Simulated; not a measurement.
Reactions of CH₇FO₂Si₂ (`C[SiH](O)[SiH](O)F`).

Gas-phase electronic energies from the program, PBE0-D4/def2-TZVP geometries. CCSD(T)/CBS is the MP2 limit (def2-TZVPP, def2-QZVPP) plus CCSD(T) − MP2 in def2-TZVPP, frozen cores. This one scheme is used for every species. Functionals use def2-TZVPP. B3LYP here is the variant with VWN-RPA as its local correlation; programs differ in this. For Ga, Ge outer-core shells are correlated without core-valence functions, which leaves a few kJ/mol of doubt a bond. Scalar relativity is left out up to krypton. Each species was taken in one conformer, which may not be the lowest. Close contacts that the SMILES don't draw, and that count in the energies: S···B 2.15 Å in `CBCS`; S···B 2.17 Å in `CBC(F)S`.

```tsv
reaction	CCSD/CBS(def2) (eV)	r2SCAN-D4 (eV)	HF/CBS(def2) (eV)	B3LYP-D4 (eV)	CCSD(T)/CBS(def2) (eV)
`C[Si@H](O)[Si@H](O)F` + `CBCS` → `C[SiH](O)[SiH2]O` + `CBC(F)S`	2.59	2.45	2.59	2.44	2.57
`C[Si@H](O)[Si@H](O)F` + `CO[SiH2]C` → `CO[SiH](C)O` + `C[SiH2][SiH](O)F`	-0.31	-0.31	-0.31	-0.28	-0.31
`C[Si@H](O)[Si@H](O)F` + `[SH][GeH3]` → `O[SiH](F)[S][GeH3]` + `C[SiH2]O`	-0.95	-0.92	-0.99	-0.87	-0.95
`C[Si@H](O)[Si@H](O)F` + `O[SiH2]C[SiH](O)O` → `O[SiH](O)C[SiH](O)F` + `C[SiH](O)[SiH2]O`	-0.23	-0.26	-0.20	-0.23	-0.24
`C[Si@H](O)[Si@H](O)F` + `C=CCOCF` → `C=C[Si@@H](O)[Si@@H](O)F` + `CCOCF`	0.04	0.06	0.01	0.04	0.04
`C[Si@H](O)[Si@H](O)F` + `[NH2][Ga]([F])[F]` → `C[NH][Ga]([F])[F]` + `O[SiH2][SiH](O)F`	0.92	0.96	0.84	0.90	0.93
`C[Si@H](O)[Si@H](O)F` + `OC(F)F` → `O[C@@H](F)[Si@H](O)F` + `C[SiH](O)F`	-1.85	-1.70	-1.80	-1.73	-1.83
```

Largest T1 diagnostic: 0.014, for `[NH2][Ga]([F])[F]`.

Wall times of runs on species here (6 to 14 atoms): PBE0-D4/def2-TZVPP single point (21 runs), 1.4 to 13 s each on 2 to 4 threads, plus one NVIDIA H100 GPU for 4 of the runs; PBE0-D4/def2-TZVP vibrational analysis (14 runs), 33 s to 4.6 min each on 2 to 4 threads, plus one NVIDIA H100 GPU for one of the runs. They ran on various AMD EPYC, Arm Neoverse and Intel Xeon processors (where recorded). Some hosts and some GPUs were shared, so the times are rough. The program was a development build.
